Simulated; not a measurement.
Reactions of C3H3NO (`NC=C=C=O`).

Computed with an electronic-structure code on PBE0-D4/def2-TZVP structures; ΔE is electronic, products minus reactants. CCSD(T)/CBS adds triple-zeta CCSD(T) − MP2 to the extrapolated MP2 energy (def2 sets, frozen cores). This one scheme is used for every species. Each species was taken in one conformer, which may not be the lowest.

Q: Order these by ΔE at CCSD(T)/CBS, lowest first. (Estimate.)
A. `NC=C=C=O` + SiH₄ → `O=C=C=C[SiH3]` + NH₃
B. `NC=C=C=O` → `C#C/N=C/O`
C. `NC=C=C=O` → `c1cocn1`
D. `NC=C=C=O` → `C#COC=N`
E. `NC=C=C=O` → `CC(=O)C#N`
F. `NC=C=C=O` + H₂ → `C=C=C=O` + NH₃
G. `NC=C=C=O` → `c1cnoc1`
H. `NC=C=C=O` → `C=C(O)C#N`

A: C (-97.3 kJ/mol), E (-85.2 kJ/mol), H (-53.2 kJ/mol), F (-9.0 kJ/mol), G (+0.9 kJ/mol), A (+11.2 kJ/mol), B (+60.0 kJ/mol), D (+125.1 kJ/mol).

Largest T1 diagnostic: 0.019, for `NC=C=C=O`.

Wall-clock times of runs on species here: PBE0-D4/def2-TZVP vibrational analysis (12 runs), 0.15 s to 2.6 min each. They ran on 2 to 4 threads of various AMD EPYC and Arm Neoverse processors (where recorded), plus one NVIDIA H100 GPU for one of the runs. Some shared hosts and GPUs; development build.
